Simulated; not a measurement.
Question: Coulomb parameter of the 5f shell of the uranium ion U+ in the model configuration [Rn] 5f2 7s2 7p1, as a second difference U = [E(n + 0.25) + E(n - 0.25) - 2 E(n)] / (0.25)^2 with all orbitals relaxed. "Bare": the charge of the atom changes with n. "Screened": the 7p shell takes up the change at fixed total charge, which measures U(5f,5f) + U(7p,7p) - 2 U(5f,7p). Calculated with a radial shooting solver on a logarithmic mesh with Libxc functionals: Dirac Kohn-Sham, PBE, spin-unpolarised, spherical densities, point nucleus; open shells are shared between the two j in proportion to 2j + 1. Estimate both.

Answer: U(bare) = 12.070 eV, U(screened by 7p) = 5.058 eV, against the Slater integral F0(5f,5f) = 17.959 eV with frozen orbitals.

Run times: 5 timed runs behind this took 0.3 to 0.32 s of wall time each (median 0.32 s), on one thread (processor not recorded).
